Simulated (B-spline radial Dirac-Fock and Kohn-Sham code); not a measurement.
## Binding energies of Es at several levels of theory

System: atomic einsteinium, configuration 1s2 2s2 2p6 3s2 3p6 3d10 4s2 4p6 4d10 4f14 5s2 5p6 5d10 5f11 6s2 6p6 6d1 7s1 (not the ground configuration).

The density-functional columns are spherical, spin-unpolarised Dirac-Kohn-Sham results without Breit or QED terms: −ε is minus the orbital energy of the initial state and ΔSCF the difference of two total energies. The reference in the last column comes from relaxed Dirac-Fock hole states (ΔSCF) with Breit and QED corrections and a finite nucleus. All numbers are from a radial atomic solver, in eV; a selection of levels is shown. The Kohn-Sham columns are given as differences from the reference. For the 1s level of heavy atoms much of the gap between ΔSCF and the reference is the Breit and QED part, -956.0 eV here; for other levels the error of the functional can be larger.

```
level  LDA −ε − DF  LDA ΔSCF − DF  Dirac-Fock
   1s        +91.9         +962.0    138396.0
   2s       -180.3          -13.8     26795.5
2p1/2        -91.3         +131.3     25867.7
2p3/2       -152.9           +9.4     20386.2
   3s       -120.7          -73.2      6992.0
3p1/2        -92.2          -39.7      6570.0
3p3/2        -96.3          -53.6      5272.7
3d3/2        -70.6          -17.7      4622.4
3d5/2        -74.4          -24.7      4374.1
   4s        -71.1          -52.2      1892.0
4p1/2        -59.1          -40.0      1696.9
4p3/2        -57.6          -41.0      1343.4
4d3/2        -41.9          -25.0      1036.6
4d5/2        -41.6          -25.4       973.4
   5s        -26.0          -17.7       442.3
5p1/2        -20.1          -12.0       360.8
5p3/2        -22.0          -14.8       271.9
5d3/2        -11.9           -5.1       150.8
5d5/2        -12.0           -5.4       137.4
   5f         -1.8           +3.4        6.29
6p1/2         -3.6           +1.1       38.99
6p3/2         -3.2           +1.1       24.79
   6d         -1.5           +1.2        2.42
   7s         -1.1           +1.3        5.41
```

Values without a named source are computed, but for edge energies of neutral atoms, which are taken from tables.
